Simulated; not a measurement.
Nudged elastic band run: BClFH₃O

input.yaml

```yaml
crystal:
  periodic: [false, false, false]
  atoms:
    - { symbol: B, position_ang: [-0.052061, -0.472563, 0.053141] }
    - { symbol: H, position_ang: [-0.151379, -0.991842, 1.132365] }
    - { symbol: Cl, position_ang: [1.566494, 0.018027, -0.505254] }
    - { symbol: O, position_ang: [-1.063245, -0.291832, -0.798619] }
    - { symbol: H, position_ang: [-1.912686, -0.560954, -0.432397] }
    - { symbol: F, position_ang: [0.026422, 2.001446, 1.230811] }
    - { symbol: H, position_ang: [0.785855, 1.794318, 0.738853] }
basis:
  gaussian: { orbitals: def2-SVP }
hamiltonian:
  xc: pbe0
neb:
  order_check: false
  images: 5
  f_tol: 0.03
  max_iterations: 60
  final_atoms:
    - { symbol: B, position_ang: [-0.18591159, 0.55708433, -0.57428107] }
    - { symbol: H, position_ang: [0.57263311, -0.2283812, 2.59076716] }
    - { symbol: Cl, position_ang: [1.21271058, -0.24289227, -1.30133037] }
    - { symbol: O, position_ang: [-1.41473063, 0.02512306, -0.60898484] }
    - { symbol: H, position_ang: [-1.45215169, -0.82445614, -1.05928096] }
    - { symbol: F, position_ang: [-0.00934889, 1.72125729, 0.01700887] }
    - { symbol: H, position_ang: [0.47619912, 0.48886494, 2.35500122] }
  initial_path:
    images:
      - { positions_ang: [[-0.052061, -0.472563, 0.053141], [-0.151379, -0.991842, 1.132365], [1.566494, 0.018027, -0.505254], [-1.063245, -0.291832, -0.798619], [-1.912686, -0.560954, -0.432397], [0.026422, 2.001446, 1.230811], [0.785855, 1.794318, 0.738853]] }
      - { positions_ang: [[-0.03308143, -0.31385936, 0.03512791], [-0.10939371, -0.66781396, 1.26778573], [1.58887925, 0.0200242, -0.63644189], [-1.1095311, -0.19143193, -0.77567373], [-1.84585344, -0.65477184, -0.46964894], [0.12890237, 1.83263275, 1.00024479], [0.57947805, 1.47182013, 0.99750613]] }
      - { positions_ang: [[-0.01410186, -0.15515572, 0.01711481], [-0.06740842, -0.34378591, 1.40320646], [1.6112645, 0.0220214, -0.76762978], [-1.15581719, -0.09103187, -0.75272846], [-1.77902087, -0.74858968, -0.50690087], [0.23138275, 1.66381951, 0.76967857], [0.3731011, 1.14932226, 1.25615926]] }
      - { positions_ang: [[0.00487771, 0.00354792, -0.00089828], [-0.02542312, -0.01975787, 1.5386272], [1.63364975, 0.02401861, -0.89881767], [-1.20210329, 0.0093682, -0.72978319], [-1.71218831, -0.84240752, -0.54415281], [0.33386312, 1.49500626, 0.53911236], [0.16672414, 0.8268244, 1.51481238]] }
      - { positions_ang: [[-0.05871873, 0.18806006, -0.19202588], [0.17392895, -0.08929898, 1.88934052], [1.49333669, -0.06495169, -1.03298857], [-1.27297907, 0.01461982, -0.68951707], [-1.62550944, -0.83642373, -0.71586219], [0.21945912, 1.57042327, 0.36507786], [0.26988247, 0.71417124, 1.79487533]] }
      - { positions_ang: [[-0.12231516, 0.37257219, -0.38315348], [0.37328103, -0.15884009, 2.24005384], [1.35302364, -0.15392198, -1.16715947], [-1.34385485, 0.01987144, -0.64925095], [-1.53883056, -0.83043993, -0.88757158], [0.10505511, 1.64584028, 0.19104336], [0.3730408, 0.60151809, 2.07493827]] }
      - { positions_ang: [[-0.18591159, 0.55708433, -0.57428107], [0.57263311, -0.2283812, 2.59076716], [1.21271058, -0.24289227, -1.30133037], [-1.41473063, 0.02512306, -0.60898484], [-1.45215169, -0.82445614, -1.05928096], [-0.00934889, 1.72125729, 0.01700887], [0.47619912, 0.48886494, 2.35500122]] }
```

Run as:

```bash
$ dft run input.yaml --threads 2 --pin off --max-ram 3072MiB --backend cpu --events-out ev --progress --plain --runs-dir out
```

Output, in part (warnings, iteration lines, the closing report on the highest movable image, with atoms numbered from 0):

```
NEB end point (image 0): max|allowed force component| = 1.691e-2 eV/Å (the criterion of neb.relax_end_points is 1.000e-2)
NEB end point (image 6): max|allowed force component| = 2.119e-2 eV/Å (the criterion of neb.relax_end_points is 1.000e-2)
NEB iter   1: max|band force component| = 6.876e1 eV/Å  barrier→ = 10.2721 eV  barrier← = 11.4255 eV  Δτ_max = 0.2000 Å  (180 SCF iters)
NEB iter   2: max|band force component| = 1.329e1 eV/Å  barrier→ = 1.5966 eV  barrier← = 2.7499 eV  Δτ_max = 0.2000 Å  (165 SCF iters)
NEB iter   3: max|band force component| = 8.682e0 eV/Å  barrier→ = 1.0792 eV  barrier← = 2.2326 eV  Δτ_max = 0.1941 Å  (155 SCF iters)
NEB iter   4: max|band force component| = 1.425e0 eV/Å  barrier→ = 1.1318 eV  barrier← = 2.2852 eV  Δτ_max = 0.1454 Å  (146 SCF iters)
NEB iter   5: max|band force component| = 7.470e-1 eV/Å  barrier→ = 1.1057 eV  barrier← = 2.2590 eV  Δτ_max = 0.1015 Å  (145 SCF iters)
NEB iter   6: max|band force component| = 1.263e0 eV/Å  barrier→ = 1.0617 eV  barrier← = 2.2151 eV  Δτ_max = 0.0510 Å  (145 SCF iters)
NEB iter   7: max|band force component| = 6.168e-1 eV/Å  barrier→ = 1.0662 eV  barrier← = 2.2196 eV  Δτ_max = 0.1020 Å  (150 SCF iters)
NEB iter   8: max|band force component| = 7.809e-1 eV/Å  barrier→ = 1.0298 eV  barrier← = 2.1832 eV  Δτ_max = 0.0509 Å  (149 SCF iters)
NEB iter   9: max|band force component| = 6.128e-1 eV/Å  barrier→ = 0.9451 eV  barrier← = 2.0985 eV  Δτ_max = 0.0507 Å  (150 SCF iters)
NEB iter  10: max|band force component| = 5.937e-1 eV/Å  barrier→ = 0.7861 eV  barrier← = 1.9394 eV  Δτ_max = 0.1003 Å  (149 SCF iters)
NEB iter  11: max|band force component| = 5.715e-1 eV/Å  barrier→ = 0.5815 eV  barrier← = 1.7349 eV  Δτ_max = 0.1008 Å  (149 SCF iters)
NEB iter  12: max|band force component| = 5.743e-1 eV/Å  barrier→ = 0.3986 eV  barrier← = 1.5520 eV  Δτ_max = 0.1016 Å  (149 SCF iters)
NEB iter  13: max|band force component| = 7.120e-1 eV/Å  barrier→ = 0.4358 eV  barrier← = 1.5892 eV  Δτ_max = 0.0512 Å  (145 SCF iters)
NEB iter  14: max|band force component| = 5.130e-1 eV/Å  barrier→ = 0.3346 eV  barrier← = 1.4880 eV  Δτ_max = 0.1023 Å  (139 SCF iters)
NEB iter  15: max|band force component| = 5.401e-1 eV/Å  barrier→ = 0.3028 eV  barrier← = 1.4562 eV  CI = image 2  Δτ_max = 0.2000 Å  (148 SCF iters)
NEB iter  16: max|band force component| = 1.097e0 eV/Å  barrier→ = 0.5852 eV  barrier← = 1.7386 eV  CI = image 2  Δτ_max = 0.0990 Å  (144 SCF iters)
NEB iter  17: max|band force component| = 2.663e0 eV/Å  barrier→ = 0.7158 eV  barrier← = 1.8691 eV  CI = image 2  Δτ_max = 0.0501 Å  (148 SCF iters)
NEB iter  18: max|band force component| = 2.420e0 eV/Å  barrier→ = 0.7911 eV  barrier← = 1.9445 eV  CI = image 2  Δτ_max = 0.1005 Å  (139 SCF iters)
NEB iter  19: max|band force component| = 1.509e0 eV/Å  barrier→ = 0.9088 eV  barrier← = 2.0622 eV  CI = image 2  Δτ_max = 0.2000 Å  (137 SCF iters)
NEB iter  20: max|band force component| = 6.232e-1 eV/Å  barrier→ = 1.0247 eV  barrier← = 2.1781 eV  CI = image 2  Δτ_max = 0.2000 Å  (148 SCF iters)
NEB iter  21: max|band force component| = 6.970e-1 eV/Å  barrier→ = 1.0170 eV  barrier← = 2.1704 eV  CI = image 2  Δτ_max = 0.0999 Å  (145 SCF iters)
NEB iter  22: max|band force component| = 6.777e-1 eV/Å  barrier→ = 1.0090 eV  barrier← = 2.1624 eV  CI = image 2  Δτ_max = 0.0990 Å  (148 SCF iters)
NEB iter  23: max|band force component| = 4.561e-1 eV/Å  barrier→ = 1.0006 eV  barrier← = 2.1540 eV  CI = image 2  Δτ_max = 0.0989 Å  (146 SCF iters)
NEB iter  24: max|band force component| = 5.378e-1 eV/Å  barrier→ = 0.9982 eV  barrier← = 2.1516 eV  CI = image 2  Δτ_max = 0.0500 Å  (147 SCF iters)
NEB iter  25: max|band force component| = 2.656e-1 eV/Å  barrier→ = 0.9969 eV  barrier← = 2.1503 eV  CI = image 2  Δτ_max = 0.0496 Å  (141 SCF iters)
NEB iter  26: max|band force component| = 2.013e-1 eV/Å  barrier→ = 0.9965 eV  barrier← = 2.1499 eV  CI = image 2  Δτ_max = 0.0500 Å  (142 SCF iters)
NEB iter  27: max|band force component| = 1.231e-1 eV/Å  barrier→ = 0.9962 eV  barrier← = 2.1496 eV  CI = image 2  Δτ_max = 0.0500 Å  (142 SCF iters)
NEB iter  28: max|band force component| = 8.231e-2 eV/Å  barrier→ = 0.9961 eV  barrier← = 2.1495 eV  CI = image 2  Δτ_max = 0.0508 Å  (129 SCF iters)
NEB iter  29: max|band force component| = 2.513e-1 eV/Å  barrier→ = 0.9961 eV  barrier← = 2.1495 eV  CI = image 2  Δτ_max = 0.0250 Å  (128 SCF iters)
NEB iter  30: max|band force component| = 1.134e-1 eV/Å  barrier→ = 0.9961 eV  barrier← = 2.1495 eV  CI = image 2  Δτ_max = 0.0506 Å  (123 SCF iters)
NEB iter  31: max|band force component| = 7.127e-2 eV/Å  barrier→ = 0.9961 eV  barrier← = 2.1495 eV  CI = image 2  Δτ_max = 0.0506 Å  (119 SCF iters)
NEB iter  32: max|band force component| = 4.638e-2 eV/Å  barrier→ = 0.9961 eV  barrier← = 2.1495 eV  CI = image 2  Δτ_max = 0.0504 Å  (116 SCF iters)
NEB iter  33: max|band force component| = 6.792e-2 eV/Å  barrier→ = 0.9961 eV  barrier← = 2.1495 eV  CI = image 2  Δτ_max = 0.0252 Å  (115 SCF iters)
NEB iter  34: max|band force component| = 6.563e-2 eV/Å  barrier→ = 0.9961 eV  barrier← = 2.1495 eV  CI = image 2  Δτ_max = 0.0251 Å  (111 SCF iters)
NEB iter  35: max|band force component| = 2.275e-2 eV/Å  barrier→ = 0.9961 eV  barrier← = 2.1495 eV  CI = image 2  Δτ_max = 0.0000 Å  (245 SCF iters)
Total energy: -17995.16340143 eV, -661.3100574426 hartree
Atom 0 at     0.111004     0.075380    -0.020712 Å, force     0.000096     0.000101     0.000130 eV/Å
Atom 1 at     0.181075    -0.301977     1.277915 Å, force     0.000002    -0.000029    -0.000004 eV/Å
Atom 2 at     1.693338    -0.126653    -0.784318 Å, force     0.000013     0.000006    -0.000022 eV/Å
Atom 3 at    -0.992199    -0.327025    -0.690987 Å, force    -0.000085    -0.000011    -0.000005 eV/Å
Atom 4 at    -1.825046    -0.181289    -0.233699 Å, force    -0.000005     0.000003    -0.000022 eV/Å
Atom 5 at    -0.051826     1.614946     0.566002 Å, force    -0.000010     0.000024    -0.000126 eV/Å
Atom 6 at     0.083054     0.743218     1.304700 Å, force    -0.000011    -0.000094     0.000050 eV/Å
Dipole moment:    -0.423361    -0.037586     0.500494 e Å
```

The run converged. Beside the main top the profile has a ripple of under 15 meV (maxima at images 2, 5), which may be a very shallow well or noise. Neighbouring images differ by up to 2.1 eV, so the band resolves the path poorly. A vibrational analysis at the climbing image gives one clearly imaginary mode, 1138i cm⁻¹: a first-order saddle point. The orbitals stay closed-shell, which can raise the energy where a bond breaks towards radicals; this wasn't checked here.

Final band (atoms are numbered from 1 in the order of the input):

| image | path coordinate (Å) | energy (eV) | B1–H2 (Å) | F6–H7 (Å) | B1–F6 (Å) |
| --- | --- | --- | --- | --- | --- |
| 0 | 0.00 | 0.00 | 1.20 | 0.93 | 2.74 |
| 1 | 1.21 | 0.13 | 1.21 | 0.92 | 2.70 |
| 2 | 2.43 | 1.00 | 1.35 | 1.15 | 1.66 |
| 3 | 3.70 | -1.07 | 2.48 | 2.33 | 1.33 |
| 4 | 4.97 | -1.13 | 3.33 | 3.24 | 1.33 |
| 5 | 6.24 | -1.12 | 3.40 | 3.60 | 1.32 |
| 6 | 7.51 | -1.15 | 3.35 | 2.69 | 1.32 |

Run time: 2.8 min on 2 threads of Arm Neoverse V2, on a shared host, peak memory 0.17 GiB.
